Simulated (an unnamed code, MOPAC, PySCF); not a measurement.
Quantity: isomer energy relative to the lowest isomer of its set, in kcal/mol, for 18 gas-phase cases. Each level is set beside frozen-core CCSD(T)/cc-pVTZ (unnamed code) at the same geometry; that level has limits of its own, so these are differences and not errors against nature. The cases were drawn at random from main-group species without core potentials whose T1 diagnostic is under 0.02 (0.04 for open shells) and whose DFT solution showed no instability where it was tested. HF, MP2 and DFT values come from PySCF or the unnamed code, semi-empirical ones (differences of heats of formation) from MOPAC.

| case | reference level | PBE-D3(BJ)/def2-TZVP |
|---|---|---|
| `NC#C[SiH3]` against `N#CC[SiH3]` | 31.6 | 27.3 |
| `Oc1cccs1` (H–O–C–S torsion 180°) against `Oc1ccsc1` (H–O–C–C torsion 0°) | 1.99 | 2.17 |
| `B/C=N\C` against `C=CBN` (C–C–B–N torsion 180°) | 57.4 | 56.1 |
| `C=CN=[SiH2]` (C–C–N–Si torsion 55°) against `N#CC[SiH3]` | 33.5 | 25.3 |
| `[H]/B=C(\C)N` against `C=CBN` (C–C–B–N torsion 180°) | 71.0 | 66.7 |
| `N=C=C(N)N` against `N#CNCN` | 24.2 | 16.1 |
| `CC[SiH2]C` (C–C–Si–C torsion 180°) against `C[SiH](C)C` | 12.5 | 12.7 |
| `[H]/N=C\B=N` against `N#CBN` | 37.7 | 32.6 |
| `O=[Si](O)[SiH3]` (Si–Si–O–H torsion 0°) against `O=[SiH]O[SiH3]` (O–Si–O–Si torsion 1°) | 23.1 | 17.8 |
| `C=BCN` against `C=CBN` (C–C–B–N torsion 180°) | 58.6 | 54.5 |
| `F/[SiH]=[SiH]/F` against `F/[SiH]=[SiH]\F` | 1.01 | 1.16 |
| `C#CN=[SiH2]` against `C=[SiH]C#N` | 33.9 | 25.2 |
| `CN=C=[SiH2]` against `N#CC[SiH3]` | 43.3 | 34.5 |
| `[H]/N=C(\B)C` against `C=CBN` (C–C–B–N torsion 180°) | 47.4 | 44.6 |
| `C1SSS1` against `S=C(S)S` (S–C–S–H torsion 0°, S–C–S–H torsion -180°) | 9.35 | 11.1 |
| `N#CN=[SiH2]` against `[H]/N=[SiH]/C#N` | 9.40 | 3.45 |
| `[SiH2]=[SiH][SiH3]` against `[SiH2]1[SiH2][SiH2]1` | 9.42 | 11.8 |
| `N[C@@H]1BC1` against `C=CBN` (C–C–B–N torsion 180°) | 65.2 | 60.4 |

```tsv
level	cases	mean signed difference	mean absolute difference	largest
B3LYP-D3(BJ)/def2-TZVP	10	-2.87	2.87	-7.36
PBE-D3(BJ)/def2-TZVP	18	-3.73	4.26	-8.77
TPSSh-D3(BJ)/def2-TZVP	4	-1.28	2.63	-6.52
frozen-core MP2/cc-pVTZ	18	+0.75	1.18	+3.16
B3LYP/3-21G	15	+2.34	4.43	+8.80
B3LYP/6-311+G**	15	-1.30	2.35	+7.85
B3LYP/6-31G*	15	-1.70	2.53	-8.00
B3LYP/LANL2DZ	8	-0.01	4.38	+14.8
BP86/6-31G*	15	-3.02	3.94	-8.52
M06-2X/6-31G*	15	-1.25	2.85	-7.07
PBE/6-31G*	15	-3.22	4.28	-8.52
SVWN5/6-31G*	15	-3.99	5.17	-11.9
frozen-core MP2/6-31G*	15	+1.19	3.09	+7.96
HF/3-21G	15	+5.51	7.03	+14.4
HF/6-31G*	15	+0.99	3.91	+9.56
HF/STO-3G	15	+1.32	12.1	-30.7
HF/cc-pVTZ	18	+1.48	2.61	+8.33
AM1	15	+0.12	4.70	-11.7
PM3	15	-2.95	6.97	-21.5
PM6	15	-6.76	8.56	-18.0
PM7	15	-5.44	9.03	-28.1
```

PBE-D3(BJ)/def2-TZVP lies farthest off for `CN=C=[SiH2]` against `N#CC[SiH3]` (-8.77 kcal/mol); `C#CN=[SiH2]` against `C=[SiH]C#N` (-8.70 kcal/mol); `C=CN=[SiH2]` (C–C–N–Si torsion 55°) against `N#CC[SiH3]` (-8.28 kcal/mol). It lies closest for `F/[SiH]=[SiH]/F` against `F/[SiH]=[SiH]\F` (+0.15 kcal/mol); `Oc1cccs1` (H–O–C–S torsion 180°) against `Oc1ccsc1` (H–O–C–C torsion 0°) (+0.18 kcal/mol); `CC[SiH2]C` (C–C–Si–C torsion 180°) against `C[SiH](C)C` (+0.27 kcal/mol).
